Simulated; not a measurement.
Th+, 89 electrons, occupied as [Rn] 6d1 7s2.

Method: Dirac Kohn-Sham, LDA (Slater exchange, Perdew-Wang correlation), spin-unpolarised, spherical densities, point nucleus; open shells fill j = l - 1/2 first; computed with a radial shooting solver on a logarithmic mesh with Libxc functionals.

Energy parts (hartree):
part                       energy
total                 -26522.8227
kinetic                32162.1128
electron-nucleus      -68143.7556
Hartree                 9904.5361
exchange-correlation    -445.7160

Orbitals (lengths in bohr, moments of r in powers of bohr):
| orbital | occ. | eigenvalue (hartree) | <r^2> | small-component weight |
|---|---|---|---|---|
| 1s1/2 | 2 | -4032.958 | 0.0002783 | 1.21e-01 |
| 2s1/2 | 2 | -747.2812 | 0.004117 | 2.84e-02 |
| 2p1/2 | 2 | -720.1189 | 0.002851 | 2.85e-02 |
| 2p3/2 | 4 | -594.0203 | 0.004019 | 2.43e-02 |
| 3s1/2 | 2 | -187.4341 | 0.02664 | 9.71e-03 |
| 3p1/2 | 2 | -175.1012 | 0.02399 | 9.67e-03 |
| 3p3/2 | 4 | -146.2232 | 0.03015 | 8.43e-03 |
| 3d3/2 | 4 | -126.5210 | 0.02269 | 8.33e-03 |
| 3d5/2 | 6 | -120.5941 | 0.02433 | 8.01e-03 |
| 4s1/2 | 2 | -47.28392 | 0.1243 | 3.49e-03 |
| 4p1/2 | 2 | -41.77392 | 0.1244 | 3.39e-03 |
| 4p3/2 | 4 | -34.32133 | 0.1527 | 2.91e-03 |
| 4d3/2 | 4 | -25.49436 | 0.1532 | 2.71e-03 |
| 4d5/2 | 6 | -24.11646 | 0.1623 | 2.59e-03 |
| 4f5/2 | 6 | -12.52611 | 0.1589 | 2.25e-03 |
| 4f7/2 | 8 | -12.17478 | 0.1636 | 2.20e-03 |
| 5s1/2 | 2 | -10.63559 | 0.5442 | 1.10e-03 |
| 5p1/2 | 2 | -8.53442 | 0.5957 | 1.00e-03 |
| 5p3/2 | 4 | -6.81537 | 0.7328 | 8.44e-04 |
| 5d3/2 | 4 | -3.74682 | 0.9486 | 6.58e-04 |
| 5d5/2 | 6 | -3.49439 | 1.009 | 6.23e-04 |
| 6s1/2 | 2 | -1.95552 | 2.618 | 2.71e-04 |
| 6p1/2 | 2 | -1.34572 | 3.276 | 2.18e-04 |
| 6p3/2 | 4 | -1.04991 | 4.178 | 1.73e-04 |
| 6d3/2 | 1 | -0.36653 | 8.986 | 8.09e-05 |
| 6d5/2 | 0 | -0.34330 | 9.740 | 7.44e-05 |
| 7s1/2 | 2 | -0.37617 | 15.32 | 4.82e-05 |

The highest occupied level is 6d3/2 at -9.974 eV. For comparison, the ionisation energy in NIST's Atomic Spectra Database is 12.1 eV (measured). In exact Kohn-Sham theory the highest level is minus the ionisation energy, but local and semilocal functionals leave it too shallow, through self-interaction and a potential that decays too fast; potentials with the right tail come closer.

Beside tabulated values, note that spin-unpolarised runs miss the spin-polarisation part of the exchange energy of open shells.

The run behind this needed 0.23 s on one thread (processor not recorded).
